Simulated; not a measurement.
**Molecular dynamics of Cl3HSi**

Input file:

```yaml
crystal:
  periodic: [false, false, false]
  atoms:
    - { symbol: Si, position_ang: [0.000392, 0.0, -0.013417] }
    - { symbol: H, position_ang: [0.000225, 0.0, 1.480605] }
    - { symbol: Cl, position_ang: [1.95458, 0.0, -0.711438] }
    - { symbol: Cl, position_ang: [-0.976498, 1.692322, -0.711825] }
    - { symbol: Cl, position_ang: [-0.976498, -1.692322, -0.711825] }
basis:
  gaussian: { orbitals: cc-pVDZ }
hamiltonian:
  xc: pbe
  dispersion: d4
md:
  timestep: 0.5
  n_steps: 300
  ensemble: nvt_langevin
  temperature: 700.0
  initial_velocities: maxwell_boltzmann
  seed: 23081
  friction: 0.05
```

Launched with:

```bash
$ dft run input.yaml --threads 1 --pin off --max-ram 2048MiB --backend cpu --events-out ev --progress --plain --runs-dir out
```

It starts from a relaxed structure.

Output, in part (step lines, the closing report, with atoms numbered from 0):

```
md step     0: t =     0.00 fs  T =   560.0 K  F+E_penalty+E_count = -45446.78758694 eV  E_kin = 0.361928 eV  (23 SCF iters)
[... lines left out ...]
Total energy: -45446.48079253 eV, -1670.1273643946 hartree
Atom 0 at     0.023680    -0.215662    -0.198262 Å, force     0.626352    -1.295475     1.696514 eV/Å
Atom 1 at     0.528791    -0.587065     1.252912 Å, force    -1.007417     0.417422    -0.843169 eV/Å
Atom 2 at     1.876410    -0.052903    -1.024978 Å, force     0.780278    -0.066843    -0.868507 eV/Å
Atom 3 at    -0.971495     1.492293    -0.565196 Å, force    -0.585058     1.250034     0.088009 eV/Å
Atom 4 at    -1.245655    -1.676990    -0.939687 Å, force     0.185846    -0.305136    -0.072848 eV/Å
Dipole moment:    -0.003736     0.020963     0.158355 e Å
```

The steps, from the saved trajectory:

```csv
time (fs),T (K),potential energy less start (eV)
0,560,0.000
5,405,0.107
10,199,0.114
15,519,0.142
20,152,0.326
25,480,0.142
30,532,0.305
35,590,0.424
40,763,0.371
45,604,0.331
50,684,0.206
55,281,0.452
60,453,0.355
65,717,0.408
70,557,0.378
75,865,0.291
80,1349,0.243
85,953,0.402
90,349,0.568
95,540,0.382
100,987,0.281
105,593,0.209
110,523,0.242
115,733,0.293
120,575,0.147
125,458,0.150
130,876,0.192
135,1006,0.220
140,550,0.199
145,668,0.224
150,707,0.307
```

The run went to its last step. A run of 0.15 ps of so small a system gives no equilibrium averages.

The same pairs are bonded in the first frame and the last. Pairs count as bonded within 1.25 times the sum of covalent radii (0.12 Å more for H–H).

Last frame:

```xyz
5
Properties=species:S:1:pos:R:3
Si 0.024 -0.216 -0.198
H 0.529 -0.587 1.253
Cl 1.876 -0.053 -1.025
Cl -0.972 1.492 -0.565
Cl -1.246 -1.677 -0.940
```

Run time: 14 min on 1 thread of Arm Neoverse V1, on a shared host, peak memory 0.12 GiB.
